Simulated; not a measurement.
Ideal-gas functions of C2H2BrN, SMILES `NC#CBr` at 500 K and 1 bar, from a frequency run at PBE0-D4/def2-TZVP.

Molar mass 119.95 g/mol, point group Cs (symmetry number 1), electronic degeneracy 1, moments of inertia 1.626, 318.649, 319.854 u Å². Harmonic wavenumbers (cm⁻¹, unscaled): 148, 190, 397, 422, 488, 582, 1193, 1221, 1638, 2359, 3563, 3651.

Use S(trans) = R[1.5 ln M + 2.5 ln T − 1.1517]; rotational temperatures θ = 24.2544 K / I; S(rot) = R[ln(√π/σ · √(T³/θAθBθC)) + 1.5]; for each mode x = 1.438777 ν̃/T, S = R[x/(eˣ − 1) − ln(1 − e⁻ˣ)] and H = RT x/(eˣ − 1); 1 cm⁻¹ = 0.0119627 kJ/mol; R = 8.31446 J/(mol·K).

By hand: the entropy, in J/(mol·K).

Translation 179.3. Rotation: θ = 14.9166, 0.0761, 0.0758 K, giving 104.9. Vibration, mode by mode: 15.47, 13.44, 7.65, 7.19, 6.14, 4.94, 1.23, 1.15, 0.43, 0.07, 0.00, 0.00, in all 57.7. Electronic 0.0. Sum 341.9 J/(mol·K).

By hand: H − E and G − E in kJ/mol, counted from the electronic energy.

Zero-point energy ½ × 15852 × 0.0119627 = 94.8; thermal vibration 15.5; translation, rotation and pV give 4 RT = 16.6. H − E = 126.9 kJ/mol, and G − E = 126.9 − 500 × 341.9/1000 = -44.1 kJ/mol.

Vibration gives 17 % of the entropy, 15.5 J/(mol·K) of it from the mode under 150 cm⁻¹: soft modes count most, and the harmonic formula is weakest for them. The sum counts one conformer and one mirror image; others add a mixing term.

Wall times of runs on this molecule (6 atoms): PBE0-D4/def2-TZVP relaxation, 16 s; PBE0-D4/def2-TZVP vibrational analysis, 46 s. They ran on 4 threads (processor not recorded). The program was a development build.
